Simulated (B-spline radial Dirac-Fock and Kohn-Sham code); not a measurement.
**X-ray scattering factor of Eu⁺**

System: the Eu⁺ ion, 1s2 2s2 2p6 3s2 3p6 3d10 4s2 4p6 4d10 4f6 5s2 5p6 6s1 6p1 (not the ground configuration).

Calculated with a radial atomic solver, using configuration-average Dirac-Fock orbitals. f₀ is the Fourier transform of the spherical electron density, S the Waller-Hartree incoherent function, and s = sin θ/λ.

```
s (Å⁻¹)      f₀       S
      0  62.000   0.000
   0.05  60.734   1.592
    0.1  57.906   4.265
   0.15  54.733   6.807
    0.2  51.497   9.297
   0.25  48.224  11.671
    0.3  45.032  13.910
   0.35  42.046  16.020
    0.4  39.329  17.974
   0.45  36.884  19.749
    0.5  34.680  21.353
    0.6  30.842  24.178
    0.7  27.586  26.700
    0.8  24.816  29.033
    0.9  22.498  31.210
      1  20.598  33.247
    1.1  19.057  35.147
    1.2  17.801  36.901
    1.4  15.844  39.938
    1.6  14.248  42.373
    1.8  12.770  44.332
      2  11.357  45.960
    2.5   8.355  49.147
      3   6.435  51.540
    3.5   5.378  53.399
      4   4.750  54.870
      5   3.813  57.006
      6   2.966  58.400
```

f₀ starts at the number of electrons, 62, and has fallen to half at s ≈ 0.60 Å⁻¹. The sum of ⟨r²⟩ over the electrons is 75.06 bohr².
